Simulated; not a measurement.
Gas-phase electronic energies from the program, PBE0-D4/def2-TZVP geometries. CBS: MP2 limit from def2 TZ/QZ plus the TZ coupled-cluster correction, frozen cores. DFT in def2-TZVPP. One conformer a species, not always the lowest. Close contacts that the SMILES don't draw, and that count in the energies: S···B 2.08 Å in `B[SiH2]SC#N`.

Reaction (cleavage of the B–Si bond): `B[SiH2]SC#N` + `CBNC` → `BN(C)BC` + `N#CS[SiH3]`

`B[SiH2]SC#N`:

```xyz
9

B    -1.067   -0.690    0.399
Si   -0.416    1.150    0.459
S     1.012   -0.642    0.546
C     1.503   -0.639   -1.067
N     1.874   -0.665   -2.160
H    -1.394   -1.155    1.452
H    -1.373   -1.191   -0.637
H    -0.168    1.890    1.720
H     0.028    1.942   -0.711
```

`CBNC`:

Z-matrix (Å, degrees):
```
C
B 1 1.569
H 1 1.094 2 114.2
H 1 1.095 2 110.5 3 -121.8
H 1 1.095 2 110.5 3 121.8
N 2 1.389 1 121.9 3 0.2
H 2 1.204 1 121.2 3 -179.8
C 6 1.443 2 127.1 1 180.0
H 6 1.009 2 119.0 1 0.0
H 8 1.090 6 109.0 2 0.0
H 8 1.095 6 111.7 2 -119.4
H 8 1.095 6 111.7 2 119.5
```

`BN(C)BC`:

Z-matrix (Å, degrees):
```
C
N 1 1.461
H 1 1.092 2 111.1
H 1 1.092 2 111.1 3 120.1
H 1 1.089 2 109.8 3 -119.9
B 2 1.433 1 120.0 3 -61.0
B 2 1.414 1 119.8 3 119.0
C 6 1.562 2 124.1 1 -0.3
H 6 1.197 2 116.2 1 -179.7
H 7 1.199 2 119.3 1 0.1
H 7 1.193 2 119.2 1 -179.9
H 8 1.091 6 116.5 2 5.4
H 8 1.097 6 108.6 2 -116.7
H 8 1.095 6 109.8 2 129.3
```

`N#CS[SiH3]`:

```xyz
7

N    -0.388   -0.645   -2.652
C     0.140   -0.003   -1.849
S     0.923    0.945   -0.701
Si   -0.036    0.046    1.027
H     0.299   -1.393    1.077
H     0.560    0.790    2.161
H    -1.497    0.259    0.939
```

CCSD(T)/CBS gives -115.7 kJ/mol.

(1) Another level gave -94.4 kJ/mol. Which?
A. PBE0/def2-TZVPP
B. HF/def2-TZVPP
C. PBE-D4/def2-TZVPP
D. B2PLYP/def2-TZVPP

Largest T1 diagnostic among the species: 0.015.

Results:

(1) A. PBE0 -94.4, PBE-D4 -80.4, HF/def2-TZVPP -171.1, B2PLYP -119.1 kJ/mol.

From PBE to PBE0 (25 % exact exchange), in def2-TZVPP and without D4, ΔE moves by −13.9 kJ/mol. In def2-TZVPP, CCSD(T) changes the Hartree–Fock value by +54.4 kJ/mol (the triples alone add +8.3 kJ/mol) and MP2 changes it by +55.0 kJ/mol.

CCSD(T)/CBS has its own doubt, a few kJ/mol and more with outer-core shells, so smaller differences from it don't rank the levels.

Wall times of runs on species here (7 to 14 atoms): PBE0-D4/def2-TZVPP single point (4 runs), 2.1 to 5 s each on 2 to 4 threads; PBE-D4/def2-TZVPP single point (4 runs), 2.1 to 3.9 s each on 2 to 4 threads; PBE0-D4/def2-TZVP relaxation (4 runs), 17 to 55 s each on 2 to 4 threads; CCSD(T)/def2-TZVPP single point (4 runs), 26 s to 3.3 min each on 2 to 4 threads; PBE0-D4/def2-TZVP vibrational analysis (3 runs), 98 s to 3.3 min each on 2 threads. They ran on Arm Neoverse V1 or Intel Xeon Platinum 8488C (where recorded). Some hosts were shared, and the program was a development build.
